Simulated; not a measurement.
Wavefunction ladder for C$_{4}$H$_{10}$F$_{2}$O$_{2}$Zr, SMILES `CC[O][Zr]([F])([F])[O]CC`

```xyz
19

C     1.091    2.531   -2.850
C     1.472    1.524   -1.789
O     0.345    1.068   -1.098
Zr   -1.122    0.370   -0.102
F    -1.962    1.800    0.867
F    -2.384   -0.422   -1.314
O    -0.526   -0.954    1.131
C    -0.010   -1.917    2.003
C    -1.114   -2.598    2.780
H     1.981    2.878   -3.381
H     0.600    3.397   -2.400
H     0.408    2.085   -3.576
H     2.169    1.973   -1.071
H     1.980    0.666   -2.244
H     0.557   -2.654    1.422
H     0.694   -1.432    2.690
H    -1.810   -3.096    2.102
H    -0.696   -3.347    3.456
H    -1.671   -1.871    3.374
```

The species carries charge 0 and has multiplicity 1. Correlated methods include outer-core shells of Zr, which these sets cover unevenly. Zr takes the def2 core potential. The structure was optimised at the PBE0-D4/def2-TZVP level. It is one conformer, not always the lowest. Frozen core, restricted reference.

```csv
basis,HF (Eh),MP2 corr.
def2-SVP,-552.34015,-1.56144
def2-TZVPP,-552.95769,-2.02117
def2-QZVPP,-552.98608,-2.20314
```

Estimate the CCSD correlation energy and the (T) correction in each basis where they were run (hartree).


| basis | CCSD corr. | (T) |
| --- | --- | --- |
| def2-SVP | -1.61941 | -0.04499 |
| def2-TZVPP | -2.05795 | -0.07927 |

Wall times of runs on this molecule (19 atoms): PBE0-D4/def2-TZVPP single point, 2.4 s on one NVIDIA H100 GPU, with 4 threads; PBE0-D4/def2-SVP single point, 3.5 s on 4 threads; PBE0-D4/def2-QZVPP single point, 6 s on one NVIDIA H100 GPU, with 4 threads; PBE0-D4/def2-TZVP relaxation, 54 s on one NVIDIA H100 GPU, with 4 threads. The processor was AMD EPYC 7R13. The hosts and some GPUs were shared, and the program was a development build.
